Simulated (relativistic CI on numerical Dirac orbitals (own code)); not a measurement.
## Am68+: q coefficients

Computed by Dirac-Coulomb-Breit CI, separate exchange-only KLI orbitals for each configuration, derivatives by finite differences, unscaled Slater integrals, QED left out (own radial code, finite nucleus).

Configurations in the expansion (outside the closed core [Ne]): 3s2.3p6.3d9, 3s2.3p5.3d10, 3s.3p6.3d10, 3s2.3p6.3d8.4s, 3s2.3p6.3d8.4p, 3s2.3p4.3d10.4s, 3s2.3p6.3d8.4d, 3s2.3p5.3d9.4s. Levels of other configurations are missing.

With x = (α/α₀)² − 1 an excitation energy changes as ω = ω₀ + qx; K = 2q/ω₀ is the relative enhancement. Terms are leading LS components, so labels can repeat.

Lowest level 3s2.3p6.3d9 2D_5/2.

```
                 Level  ω₀ (cm⁻¹)    q (cm⁻¹)       K
    3s2.3p6.3d9 2D_3/2    1775970   1.832e+06    2.06
  3s2.3p5.3d10 2P°_3/2    6160326   2.184e+06   0.709
  3s2.3p5.3d10 2P°_1/2   15049782   1.506e+07       2
    3s.3p6.3d10 2S_1/2   18071964     1.6e+07    1.77
 3s2.3p6.3d8.4s 4F_9/2   23734651  -6.286e+06   -0.53
 3s2.3p6.3d8.4s 2F_7/2   23771195  -6.274e+06  -0.528
 3s2.3p6.3d8.4s 2D_5/2   23848076  -6.272e+06  -0.526
 3s2.3p6.3d8.4s 2D_3/2   23867269  -6.264e+06  -0.525
 3s2.3p6.3d8.4s 2S_1/2   24091627   -6.24e+06  -0.518
3s2.3p6.3d8.4p 4D°_7/2   24981363  -5.912e+06  -0.473
3s2.3p6.3d8.4p 2G°_9/2   24998534  -5.917e+06  -0.473
3s2.3p6.3d8.4p 2P°_3/2   25094363  -5.902e+06   -0.47
3s2.3p6.3d8.4p 2F°_5/2   25103682  -5.904e+06   -0.47
3s2.3p6.3d8.4p 2P°_1/2   25346029  -5.876e+06  -0.464
 3s2.3p6.3d8.4s 4F_7/2   25505722  -4.435e+06  -0.348
 3s2.3p6.3d8.4s 4F_5/2   25517046  -4.429e+06  -0.347
 3s2.3p6.3d8.4s 4P_5/2   25616391  -4.428e+06  -0.346
 3s2.3p6.3d8.4s 4P_3/2   25627032  -4.423e+06  -0.345
 3s2.3p6.3d8.4s 2G_9/2   25662877  -4.452e+06  -0.347
 3s2.3p6.3d8.4s 2G_7/2   25673765  -4.443e+06  -0.346
 3s2.3p6.3d8.4s 4P_3/2   25680391   -4.41e+06  -0.343
 3s2.3p6.3d8.4s 2P_1/2   25704244  -4.403e+06  -0.343
3s2.3p6.3d8.4p 4G°_7/2   26752457  -4.071e+06  -0.304
```

At this charge energies of transitions that change n are usually good to better than 1 %, and those within a shell (Δn = 0) to a few per cent.
